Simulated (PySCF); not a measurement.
Isomers of C2H12O2SSi3.

All values: PBE0/pcSseg-1 (PySCF) at GFN2-xTB geometries, gas phase, one conformer each.

**Question.** Rank by HOMO energy, lowest first.
A. `[CH3:1][CH2:2][O:3][Si@H:4]([OH:5])[SiH2:6][SiH2:7][SH:8]` with C1–C2–O3–Si4 170°, C2–O3–Si4–O5 -51°, O3–Si4–O5–H -165°, O3–Si4–Si6–Si7 130°, Si4–Si6–Si7–S8 30°
B. `CS(=O)(=O)C([SiH3])([SiH3])[SiH3]`
C. `[CH3:1][O:2][Si@@H:3]([SiH2:4][O:5][SiH3:6])[S:7][CH3:8]` with C1–O2–Si3–Si4 -168°, O2–Si3–Si4–O5 -163°, Si3–Si4–O5–Si6 155°, O2–Si3–S7–C8 -164°

**Answer.** B (-8.45 eV), A (-7.37 eV), C (-6.58 eV).

**Question.** Rank by dipole moment, highest first.
A. `[CH3:1][CH2:2][O:3][Si@H:4]([O:5][SiH3:6])[S:7][SiH3:8]` with C1–C2–O3–Si4 -75°, C2–O3–Si4–O5 -48°, O3–Si4–O5–Si6 -71°, O3–Si4–S7–Si8 -8°
B. `CS(=O)(=O)C([SiH3])([SiH3])[SiH3]`
C. `[CH3:1][O:2][Si@@H:3]([SiH2:4][O:5][SiH3:6])[S:7][CH3:8]` with C1–O2–Si3–Si4 -168°, O2–Si3–Si4–O5 -163°, Si3–Si4–O5–Si6 155°, O2–Si3–S7–C8 -164°
D. `[CH3:1][CH2:2][O:3][Si@H:4]([OH:5])[SiH2:6][SiH2:7][SH:8]` with C1–C2–O3–Si4 170°, C2–O3–Si4–O5 -51°, O3–Si4–O5–H -165°, O3–Si4–Si6–Si7 130°, Si4–Si6–Si7–S8 30°

**Answer.** B (3.47 D), A (2.93 D), D (1.27 D), C (1.05 D).

**Question.** Rank by the lowest IAO charge on any atom, lowest value first.
A. `[CH3:1][CH2:2][O:3][Si@H:4]([OH:5])[SiH2:6][SiH2:7][SH:8]` with C1–C2–O3–Si4 170°, C2–O3–Si4–O5 -51°, O3–Si4–O5–H -165°, O3–Si4–Si6–Si7 130°, Si4–Si6–Si7–S8 30°
B. `CS(=O)(=O)C([SiH3])([SiH3])[SiH3]`
C. `[CH3:1][CH2:2][O:3][Si@H:4]([O:5][SiH3:6])[S:7][SiH3:8]` with C1–C2–O3–Si4 -75°, C2–O3–Si4–O5 -48°, O3–Si4–O5–Si6 -71°, O3–Si4–S7–Si8 -8°
D. `[CH3:1][O:2][Si@@H:3]([SiH2:4][O:5][SiH3:6])[S:7][CH3:8]` with C1–O2–Si3–Si4 -168°, O2–Si3–Si4–O5 -163°, Si3–Si4–O5–Si6 155°, O2–Si3–S7–C8 -164°

**Answer.** B (-0.989 e), D (-0.904 e), C (-0.885 e), A (-0.812 e).

All values together:

| SMILES | μ (D) | HOMO (eV) | LUMO (eV) | lowest IAO charge (e) | highest IAO charge (e) | lowest Hirshfeld charge (e) | highest Hirshfeld charge (e) |
| --- | --- | --- | --- | --- | --- | --- | --- |
| CCO[Si@H](O)[SiH2][SiH2]S | 1.27 | -7.37 | -0.78 | -0.812 (O) | +1.125 (Si) | -0.317 (O) | +0.380 (Si) |
| CCO[Si@H](O[SiH3])S[SiH3] | 2.93 | -7.32 | 0.06 | -0.885 (O) | +1.236 (Si) | -0.301 (O) | +0.430 (Si) |
| CS(=O)(=O)C([SiH3])([SiH3])[SiH3] | 3.47 | -8.45 | -0.13 | -0.989 (C) | +1.987 (S) | -0.298 (O) | +0.504 (S) |
| CO[Si@@H]([SiH2]O[SiH3])SC | 1.05 | -6.58 | -0.86 | -0.904 (O) | +0.889 (Si) | -0.307 (O) | +0.395 (Si) |

Conformers: `[CH3:1][CH2:2][O:3][Si@H:4]([OH:5])[SiH2:6][SiH2:7][SH:8]` with C1–C2–O3–Si4 170°, C2–O3–Si4–O5 -51°, O3–Si4–O5–H -165°, O3–Si4–Si6–Si7 130°, Si4–Si6–Si7–S8 30°; `[CH3:1][CH2:2][O:3][Si@H:4]([O:5][SiH3:6])[S:7][SiH3:8]` with C1–C2–O3–Si4 -75°, C2–O3–Si4–O5 -48°, O3–Si4–O5–Si6 -71°, O3–Si4–S7–Si8 -8°; `[CH3:1][O:2][Si@@H:3]([SiH2:4][O:5][SiH3:6])[S:7][CH3:8]` with C1–O2–Si3–Si4 -168°, O2–Si3–Si4–O5 -163°, Si3–Si4–O5–Si6 155°, O2–Si3–S7–C8 -164°.

Time and hardware: 4 timed runs behind this (PBE0/pcSseg-1 NMR shielding; inputs of 20 atoms) needed 42 to 82 s of wall time each, on one thread of Arm Neoverse N1 or Arm Neoverse V2 (where recorded). Some hosts were shared with other jobs.
